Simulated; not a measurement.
`COB(F)F` + `O[SiH3]` → `FB(F)O[SiH3]` + CH₃OH at 700 K and 1 bar (ligand exchange at a B–O bond).

Computed with an electronic-structure code on PBE0-D4/def2-TZVP structures; ΔE is electronic, products minus reactants. CBS: MP2 limit from def2 TZ/QZ plus the TZ coupled-cluster correction, frozen cores. This one scheme is used for every species. One conformer a species, not always the lowest.

```
       species  CCSD(T)/CBS energy (Eh)  H − E (kJ/mol)  S (J/(mol·K))
     `COB(F)F`               -339.57759           197.5          402.1
     `O[SiH3]`               -366.69042           144.6          321.6
`FB(F)O[SiH3]`               -590.65048           171.8          439.9
         CH₃OH               -115.61712           170.8          288.5
```

H − E and S are ideal-gas, rigid-rotor, harmonic terms from PBE0-D4/def2-TZVP, for one conformer and one mirror image of each species. 1 Eh = 2625.50 kJ/mol, R = 8.31446 J/(mol·K).

**Question.** By hand: ΔE, ΔH, ΔS and ΔG.

**Answer.** ΔE = (-590.65048) + (-115.61712) − (-339.57759) − (-366.69042) = 0.00041 Eh = 1.1 kJ/mol. Δ(H − E) = 171.8 + 170.8 − 197.5 − 144.6 = 0.5, so ΔH = 1.6 kJ/mol. ΔS = 439.9 + 288.5 − 402.1 − 321.6 = 4.7 J/(mol·K). ΔG = 1.6 − 700 × (4.7)/1000 = -1.7 kJ/mol.

**Question.** By hand: the equilibrium constant, and the temperature at which ΔG would vanish if ΔH and ΔS stayed fixed.

**Answer.** log₁₀ K = −ΔG/(RT ln 10) = 0.1. ΔG = 0 at ΔH/ΔS = 340 K, though so small a ΔH makes that figure unsure.

TΔS isn't small against ΔH here. The sign of ΔG lies within the doubt. A doubt of 5 kJ/mol in ΔE shifts log₁₀ K by 0.4 here. Other conformers and mirror images would add mixing entropy, several J/(mol·K) or more a flexible species. Modes under 60 cm⁻¹, often nearly free rotors, make the harmonic entropy too high. These are equilibria of isolated gas molecules and say nothing of rates. Largest T1 diagnostic: 0.012 (customary marks: 0.02 for closed shells, 0.045 for open ones).

Wall times of runs on species here (6 to 8 atoms): PBE0-D4/def2-TZVP relaxation (4 runs), 6 to 98 s each; PBE0-D4/def2-TZVP vibrational analysis (4 runs), 22 s to 1.9 min each. They ran on 2 threads (processor not recorded). The program was a development build.
